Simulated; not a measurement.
**Ligand exchange: IBr + SiH(SiH3)Br2 → SiH3I + SiHBr3**

Species: IBr (iodine monobromide), singlet; SiH(SiH3)Br2, singlet; SiH3I `[SiH3]I`, singlet; SiHBr3 `Br[SiH](Br)Br`, singlet. The partners trade Br for SiH3: I–Br and Si–SiH3 bonds give way to I–SiH3 and Si–Br.

Shapes, held fixed at every level: PBE0-D4/def2-TZVP. Programs: an electronic-structure code. The zero-point and thermal change to 298 K, harmonic and unscaled (PBE0-D4/def2-TZVP), is +1.0 kJ/mol.

```tsv
level	kind	ΔH(298 K) (kJ/mol)	less CCSD(T)/def2-TZVPP	core time (sum over the molecules)
HF/def2-SVP	Hartree–Fock	-217.1	-8.5	–
B3LYP-D4/def2-TZVPP	global hybrid	-190.4	+18.2	52 s
BHLYP-D4/def2-TZVPP	global hybrid	-204.6	+4.0	39 s
PBE0-D4/def2-TZVPP	global hybrid	-198.1	+10.5	36 s
r2SCAN0-D4/def2-TZVPP	global hybrid	-212.5	-3.9	63 s
CCSD(T)/def2-SVP	coupled cluster or CI	-203.4	+5.2	78 s
CCSD(T)/def2-TZVPP	coupled cluster or CI	-208.6	0.0	17 min
```

The highest level, CCSD(T)/def2-TZVPP, gives ΔH(298 K) = -208.6 kJ/mol; the levels span -217.1 to -190.4. The column of differences is taken from that level and isn't an error. No measured value is set beside it here. For atoms past krypton def2 sets carry core potentials with scalar relativity. Relativity is left out for Br unless named. Correlated rows may include outer-core shells of Br, I, which these sets cover unevenly. Core time is wall time times threads, on shared x86 and Arm servers, and rough.

Cost: 28 timed runs behind this (inputs of 2 to 8 atoms) took 0.45 s to 3.1 min of wall time each (median 4.7 s), on 2 to 4 threads of various Arm Neoverse and Intel Xeon processors (where recorded). For example: PBE0-D4/def2-TZVPP single point (4 runs), 0.5 to 5 s each; PBE0-D4/def2-TZVP vibrational analysis (4 runs), 6.5 s to 3.1 min each. Each time covers all that its run computed. Some hosts were shared, so the times are rough. The program was a development build.
